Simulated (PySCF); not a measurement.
CH₃ClGe, neutral, multiplicity 1. Atoms are numbered in the order given.

```xyz
6

Ge     0.1930     0.1213     0.6604
Cl    -1.0160    -0.9524    -0.8620
C      1.1748     1.2959    -0.6336
H      1.8921     1.9501    -0.1185
H      0.4495     1.9113    -1.1889
H      1.7048     0.6731    -1.3709
```

Coordinates come from a PBE-D3(BJ)/def2-TZVP optimisation.

Calculation: HF/def2-TZVPD (PySCF).

Mulliken values depend strongly on the basis, most of all with diffuse functions as here. ESP charges are fitted to the potential on shells at 1.4 to 2.0 van der Waals radii. Atomic charges (e):

```csv
atom,Mulliken,ESP fit,IAO,meta-Löwdin
Ge1,0.57,0.12,0.67,0.61
Cl2,-0.49,-0.24,-0.41,-0.40
C3,-0.73,0.24,-0.68,-0.54
H4,0.24,-0.06,0.13,0.10
H5,0.21,-0.03,0.14,0.11
H6,0.21,-0.03,0.14,0.11
```
